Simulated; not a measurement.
Reaction (substitution at a C–Si bond): `CC[Si](O)(O)OC` + `[OH][AlH2]` → `CC[O][AlH2]` + `CO[SiH](O)O`

Program: an electronic-structure code. Geometries: PBE0-D4/def2-TZVP. ΔE: electronic, gas phase. CBS: MP2 limit from def2 TZ/QZ plus the TZ coupled-cluster correction, frozen cores. This one scheme is used for every species. Functionals use def2-TZVPP. B3LYP here is the variant with VWN-RPA as its local correlation; programs differ in this. HSE06 is defined as in plane-wave codes. Each species was taken in one conformer, which may not be the lowest.

`CC[Si](O)(O)OC`:

```xyz
17

C     2.123   -0.028   -0.226
C     0.872   -0.181   -1.087
Si   -0.613   -0.762   -0.145
O    -0.401   -2.238    0.537
O    -1.840   -0.824   -1.230
O    -0.956    0.218    1.129
C    -1.251    1.590    1.010
H     2.977    0.318   -0.813
H     2.404   -0.978    0.235
H     1.968    0.691    0.584
H     0.621    0.767   -1.577
H     1.050   -0.892   -1.901
H    -0.339   -2.247    1.493
H    -2.618   -1.323   -0.978
H    -1.543    1.966    1.992
H    -2.076    1.764    0.311
H    -0.380    2.160    0.668
```

`[OH][AlH2]`:

Cartesian coordinates in Å:
```
O -1.163 -0.005 -0.357
Al 0.397 -0.126 0.297
H -1.370 0.513 -1.133
H 1.598 0.647 -0.390
H 0.538 -1.029 1.582
```

`CC[O][AlH2]`:

```xyz
11

C    -0.055    0.567    1.531
C     0.070   -0.576    0.549
O    -0.605   -0.287   -0.646
Al   -0.107   -0.066   -2.242
H    -1.106    0.787    1.728
H     0.430    0.316    2.477
H     0.415    1.472    1.136
H    -0.368   -1.484    0.983
H     1.131   -0.791    0.360
H     1.435   -0.202   -2.585
H    -1.239    0.265   -3.290
```

`CO[SiH](O)O`:

Z-matrix (Å, degrees):
```
C
O 1 1.410
H 1 1.091 2 108.4
H 1 1.096 2 111.7 3 119.3
H 1 1.094 2 111.1 3 -119.3
Si 2 1.636 1 123.8 3 -168.4
O 6 1.634 2 105.6 1 174.9
O 6 1.631 2 114.3 1 -65.5
H 6 1.477 2 109.6 1 51.7
H 7 0.958 6 116.4 2 -25.2
H 8 0.959 6 117.5 2 -75.5
```

```tsv
level	ΔE (kJ/mol)	difference from CCSD(T)/CBS
LDA (SPW92)	82.4	-5.5
PBE-D4	84.6	-3.3
r2SCAN-D4	85.9	-2.0
B97M-V	84.2	-3.7
B3LYP-D4	81.0	-6.9
r2SCANh-D4	86.6	-1.3
r2SCAN0-D4	87.4	-0.5
HSE06-D4	86.3	-1.6
BHLYP-D4	80.5	-7.4
ωB97X-V	81.9	-6.0
ωB97M-V	87.3	-0.6
B2PLYP	78.3	-9.6
PBE-QIDH	86.3	-1.6
PBE	78.6	-9.3
BLYP	68.2	-19.7
r2SCAN	83.9	-4.0
PBE0	81.3	-6.6
B3LYP	71.9	-16.0
r2SCANh	84.4	-3.5
r2SCAN0	85.1	-2.8
HSE06	81.2	-6.7
BHLYP	73.1	-14.8
CAM-B3LYP	73.7	-14.2
LC-ωPBE	84.1	-3.8
RPA@PBE/def2-TZVPP	78.2	-9.7
HF/def2-SVP	56.4	-31.5
MP2/def2-SVP	75.3	-12.6
CCSD/def2-SVP	67.3	-20.6
CCSD(T)/def2-SVP	67.6	-20.3
HF/def2-TZVPP	64.7	-23.2
MP2/def2-TZVPP	91.3	3.4
SCS-MP2/def2-TZVPP	82.5	-5.4
CCSD/def2-TZVPP	83.5	-4.4
CCSD(T)/def2-TZVPP	85.3	-2.6
HF/def2-QZVPP	63.7	-24.2
MP2/def2-QZVPP	92.5	4.6
SCS-MP2/def2-QZVPP	83.9	-4.0
HF/CBS(def2)	63.5	-24.4
MP2/CBS(def2)	94.0	6.1
CCSD/CBS(def2)	86.2	-1.7
CCSD(T)/CBS	87.9	0
```

Largest T1 diagnostic among the species: 0.012.

In def2-TZVPP, CCSD(T) changes the Hartree–Fock value by +20.6 kJ/mol (the triples alone add +1.8 kJ/mol) and MP2 changes it by +26.6 kJ/mol. From BLYP to BHLYP (50 % exact exchange), in def2-TZVPP and without D4, ΔE moves by +4.9 kJ/mol.

CCSD(T)/CBS has its own doubt, a few kJ/mol and more with outer-core shells, so smaller differences from it don't rank the levels.

Wall-clock times of runs on species here (5 to 17 atoms): LC-wPBE/def2-TZVPP single point (2 runs), 0.86 to 3.4 s each on 2 to 3 threads, plus one NVIDIA H100 GPU for one of the runs; PBE0-D4/def2-TZVPP single point (4 runs), 0.7 to 4.1 s each on 2 to 4 threads, plus one NVIDIA H100 GPU for one of the runs; HSE06-D4/def2-TZVPP single point (2 runs), 3.2 to 4.9 s each on 2 to 4 threads; wB97X-V/def2-TZVPP single point (4 runs), 2.2 to 13 s each on 2 to 4 threads, plus one NVIDIA H100 GPU for one of the runs; PBE0-D4/def2-TZVP relaxation (4 runs), 2.9 to 45 s each on 2 to 4 threads, plus one NVIDIA H100 GPU for one of the runs; PBE0-D4/def2-TZVP vibrational analysis (3 runs), 22 s to 3.3 min each on 2 to 4 threads. The processor wasn't recorded. Some GPUs were shared with other jobs. The program was a development build.
